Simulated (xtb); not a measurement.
xtb input:

```bash
xtb mol.xyz --gfn 2 --ohess tight --chrg 0 --uhf 0
```
mol.xyz:
```
11

C     -1.95898991     0.43171463     0.06164217
C     -1.26144132    -0.74510434     0.19867690
O      0.04628630    -0.90129091    -0.06535017
C      0.98818590     0.09840921     0.10685533
C      2.21425439    -0.04770420    -0.36856412
F      0.70145567     1.27484644     0.72523425
H     -1.54015588     1.32862628    -0.38745836
H     -3.06116541     0.40917545     0.25488115
H     -1.74084773    -1.58740910     0.57971583
H      2.98441806     0.71840582    -0.26638992
H      2.57210233    -0.92768832    -0.87231644
```

Q: Predict the final energy.

A: -19.85296 Eh (GFN2-xTB).
